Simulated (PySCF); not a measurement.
Structure problem from calculated spectra and properties.

Formula: C7H4FOP.

| Property | Result |
| --- | --- |
| 13C NMR | chemical shifts (computed TMS as zero) by class: 213.3 (1 C), 156.1 (1 C), 144.1 (1 C), 135.2 (1 C), 131.4 (1 C), 128.9 (1 C), 118.5 (1 C) ppm [GIAO PBE0/pcSseg-1] |
| NMR, other nuclei | isotropic shieldings of nuclei other than C and H, by class: 29 (1 O), 238 (1 F), 313 (1 P) ppm [GIAO PBE0/pcSseg-1] |
| Polarisability | 105.1 au [PBE0/def2-SVPD] |
| UV, first state | lowest singlet excitation: 4.85 eV (256 nm, f = 0.118) [TDDFT PBE0/def2-SVPD] |
| Rotational structure | rotational constants A, B, C: 2.815, 0.913, 0.690 GHz [GFN2-xTB] |
| UV, strongest line | among the 8 lowest singlet transitions: S5 at 5.70 eV (218 nm, f = 0.228) [TDDFT PBE0/def2-SVPD] |

The electronic properties come from PySCF, for the isolated species, density fitting. Levels stand in brackets. Isolated species at its GFN2-xTB geometry, gas phase. NMR values are class means; diastereotopic atoms form classes of their own.

Question: Give a SMILES that accounts for the data.

Answer: Numbering: `[F:1][c:2]1[o:3][c:4]2[cH:5][cH:6][cH:7][cH:8][c:9]2[p:10]1`. 7 carbons fall into 7 classes; from least to most shielded: aromatic C–F carbon [C2] (213.3 ppm), ring-fusion aromatic carbon [C4] (156.1 ppm), ring-fusion aromatic carbon [C9] (144.1 ppm), aromatic CH carbon [C8] (135.2 ppm), aromatic CH carbon [C6] (131.4 ppm), aromatic CH carbon [C7] (128.9 ppm), aromatic CH carbon [C5] (118.5 ppm). The other shieldings belong to: 29 ppm, furan-type oxygen [O3]; 238 ppm, aryl fluorine [F1]; 313 ppm, phosphorus bonded to 2 C [P10]. S1 is mainly HOMO→LUMO (weight 0.89); the largest Löwdin shares of the orbital it empties are 0.26 on the phosphorus bonded to 2 C, 0.22 on the aromatic C–F carbon, 0.10 on an aromatic CH carbon and 0.08 on a ring-fusion aromatic carbon, of the orbital it fills 0.27 on the aromatic C–F carbon, 0.22 on the phosphorus bonded to 2 C, 0.09 on the furan-type oxygen and 0.08 on an aromatic CH carbon. The optimised geometry has point group Cs and is an asymmetric top. Structure: `Fc1oc2ccccc2p1`. Computed isomers that give other values at the same levels: `O=C=Pc1cccc(F)c1` (13C chemical shifts (computed TMS as zero) by class: 229.6 (1 C), 173.4 (1 C), 136.4 (1 C), 133.3 (1 C), 133.0 (1 C), 125.9 (1 C), 120.0 (1 C) ppm). The assignments are read from this structure; whether some other isomer fits the data as well wasn't checked.

Wall time of the runs with 14 atoms in the input: PBE0/pcSseg-1 NMR shielding (2 runs), 25 to 62 s each; TDDFT PBE0/def2-SVPD, 50 s. They ran on one thread of Arm Neoverse N1 or Arm Neoverse V2 (where recorded). The times give a sense of scale, and aren't a controlled comparison. Some hosts were shared with other jobs, which can slow a run.
